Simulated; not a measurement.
A set of 12 reactions (substitution), with CCSD(T)/CBS values in kJ/mol:

```csv
reaction,ΔE
`CCCCCCC` + `OB(Cl)Cl` → `CCOB(Cl)Cl` + `CCCCC`,36.6
`C#C[SiH2]CC` + `[OH][GaH2]` → `CC[O][GaH2]` + `C#C[SiH3]`,87.5
`FC(F)(F)CC(F)(F)F` + CH₃NH₂ → `CNCC(F)(F)F` + `FC(F)F`,26.2
`F[CH]([SiH3])[AlH][SH]` + HCl → `[SiH3][CH](Cl)[AlH][SH]` + H–F,-68.0
`CC(Cl)CCCl` + HBr → `CC(Cl)Br` + `CCCl`,29.1
`[CH3][AlH][CH2]F` + `[CH3][GaH][NH2]` → `[CH3][GaH][NH]CF` + `[CH3][AlH2]`,9.1
`N/C=N/[SiH3]` + `C=N` → `C=N/C=N/[SiH3]` + NH₃,18.3
`F[CH2][SnH2][Cl]` + `C=C(O)S` → `C=C(O)SCF` + `[Cl][SnH3]`,-2.7
`Oc1cccnc1` + NH₃ → `Nc1cccnc1` + H₂O,-17.8
`CCCSC` + `O[SiH3]` → `CCO[SiH3]` + `CSC`,45.7
`BBCBI` + CH₃OH → `BBCOC` + `BI`,115.3
`CC(C)(C)[NH][Zr]([F])([F])[F]` + `[OH][Ga]([F])[Cl]` → `CC(C)(C)[O][Ga]([F])[Cl]` + `[NH2][Zr]([F])([F])[F]`,14.0
```

Calculated with an electronic-structure code (gas phase, PBE0-D4/def2-TZVP geometries, no zero-point term in ΔE). CCSD(T)/CBS is the MP2 limit (def2-TZVPP, def2-QZVPP) plus CCSD(T) − MP2 in def2-TZVPP, frozen cores. This one scheme is used for every species. Double bonds are as drawn, so ΔE can hold a change between cis and trans. Functionals use def2-TZVPP. B3LYP here is the variant with VWN-RPA as its local correlation; programs differ in this. Elements past krypton have def2 core potentials. For Br, Ga, I, Sn, Zr outer-core shells are correlated without core-valence functions, which leaves a few kJ/mol of doubt a bond. Scalar relativity is left out up to krypton. Each species was taken in one conformer, which may not be the lowest. Close contacts that the SMILES don't draw, and that count in the energies: Al···Cl 2.52 Å in `[SiH3][CH](Cl)[AlH][SH]`.

Give the mean, mean absolute and largest difference (level minus CCSD(T)/CBS, kJ/mol) for: PBE-D4, PBE0-D4, ωB97X-V, PBE, r2SCAN, B3LYP, HF/def2-TZVPP, MP2/def2-TZVPP, SCS-MP2/def2-TZVPP, CCSD(T)/def2-TZVPP, HF/def2-QZVPP, MP2/def2-QZVPP, HF/CBS(def2), MP2/CBS(def2). (An estimate is asked.)

The calculation gave: 
| level | mean | mean absolute | largest |
| --- | --- | --- | --- |
| PBE-D4 | -1.7 | 5.3 | 12.6 |
| PBE0-D4 | -0.8 | 3.6 | 8.0 |
| ωB97X-V | -1.7 | 6.8 | 17.4 |
| PBE | -1.5 | 7.0 | 19.5 |
| r2SCAN | -1.1 | 6.3 | 13.9 |
| B3LYP | -2.7 | 10.1 | 28.2 |
| HF/def2-TZVPP | -4.6 | 12.2 | 27.8 |
| MP2/def2-TZVPP | 0.2 | 4.0 | 8.2 |
| SCS-MP2/def2-TZVPP | -1.5 | 2.8 | -6.7 |
| CCSD(T)/def2-TZVPP | -0.8 | 3.0 | -6.0 |
| HF/def2-QZVPP | -4.5 | 12.0 | 27.5 |
| MP2/def2-QZVPP | 0.7 | 4.5 | -11.5 |
| HF/CBS(def2) | -4.5 | 11.9 | 27.4 |
| MP2/CBS(def2) | 1.0 | 5.0 | -13.7 |

The largest T1 diagnostic in the set is 0.017, for `[NH2][Zr]([F])([F])[F]` (customary mark 0.02).

CCSD(T)/CBS is a level of theory with its own doubt, and the functionals carry their triple-zeta basis error, so these figures describe this set and don't rank the functionals.

Wall-clock times of runs on species here (2 to 23 atoms): PBE-D4/def2-TZVPP single point (47 runs), 0.2 to 13 s each on 2 to 5 threads, plus one NVIDIA H100 GPU for 8 of the runs; wB97X-V/def2-TZVPP single point (47 runs), 0.4 to 55 s each on 2 to 5 threads, plus one NVIDIA H100 GPU for 8 of the runs; MP2/def2-QZVPP single point (35 runs), 4.3 to 66 s each on 2 to 5 threads, plus one NVIDIA H100 GPU for 9 of the runs; PBE0-D4/def2-TZVP vibrational analysis (35 runs), 0.8 s to 4.7 min each on 2 to 4 threads, plus one NVIDIA H100 GPU for 4 of the runs. They ran on various AMD EPYC, Arm Neoverse and Intel Xeon processors (where recorded). Some hosts and some GPUs were shared with other jobs. The program was a development build.
